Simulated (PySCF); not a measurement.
Isomerisation enthalpies of C5H8O2

**The experiment to reproduce.**

CRC Handbook of Chemistry and Physics lists, for the gas at 298.15 K: enthalpy of formation of `O=C1CCCCO1` (delta-valerolactone) -379.6 kJ/mol; enthalpy of formation of `C=CC(=O)OCC` (ethyl acrylate) -354.2 kJ/mol.

How close the calculation comes is told at the end.

Differences of these values give the isomerisation enthalpies. Geometries: GFN2-xTB; runs in PySCF, gas phase, with a dispersion term only where the level names one. Total electronic energies (Eh):

| SMILES | PBE0/pcSseg-1 |
| --- | --- |
| O=C1CCCCO1 | -345.37619 |
| C=CC(=O)OCC | -345.35319 |

Geometry of `O=C1CCCCO1` (Å):
```
atom  x, y, z in Å
O1     2.422    1.291    0.783
C2     1.363    0.813    0.473
C3     1.257   -0.606   -0.060
C4    -0.069   -0.935   -0.735
C5    -1.193   -0.389    0.136
C6    -1.030    1.121    0.218
O7     0.255    1.536    0.664
H8     1.403   -1.257    0.808
H9     2.104   -0.768   -0.727
H10   -0.163   -2.014   -0.866
H11   -0.113   -0.472   -1.724
H12   -2.172   -0.619   -0.284
H13   -1.132   -0.824    1.136
H14   -1.200    1.569   -0.770
H15   -1.735    1.564    0.925
```

Geometry of `C=CC(=O)OCC` (Å):
```
atom  x, y, z in Å
C1     3.2450    0.2632   -0.0234
C2     1.9773    0.6107   -0.1867
C3     0.8769   -0.3187    0.1516
O4     1.0098   -1.4353    0.5884
O5    -0.3115    0.2467   -0.0929
C6    -1.4652   -0.5437    0.1912
C7    -2.6974    0.2718   -0.1520
H8     4.0600    0.9244   -0.2634
H9     3.4909   -0.7129    0.3624
H10    1.6714    1.5728   -0.5686
H11   -1.4165   -1.4658   -0.3994
H12   -1.4509   -0.8216    1.2514
H13   -3.5906   -0.3086    0.0589
H14   -2.7173    1.1842    0.4379
H15   -2.6865    0.5407   -1.2049
```

Zero-point and thermal terms are left out, so the computed numbers are electronic energies.

## Comparison

Relative to `O=C1CCCCO1`, the lowest by measurement, in kJ/mol (measured: enthalpies at 298.15 K; computed: electronic energies):

```csv
SMILES,measured,PBE0/pcSseg-1
O=C1CCCCO1,0.0,0.0
C=CC(=O)OCC,25.4,60.4
```

Measured values: -379.6 kJ/mol (298.15 K; CRC Handbook of Chemistry and Physics) for the first row; the others come from the same table. Unsigned miss: PBE0/pcSseg-1 35.0 kJ/mol. One conformer stands for `C=CC(=O)OCC`, not necessarily the lowest, while the measurement averages over conformers. Where a level misses, the cause wasn't examined.

Time and hardware: of two timed runs behind this (PBE0/pcSseg-1 NMR shielding; inputs of 15 atoms), the shorter took 15 s of wall time and the longer 18 s, on one thread of Arm Neoverse V1 (where recorded). Some hosts were shared with other jobs.
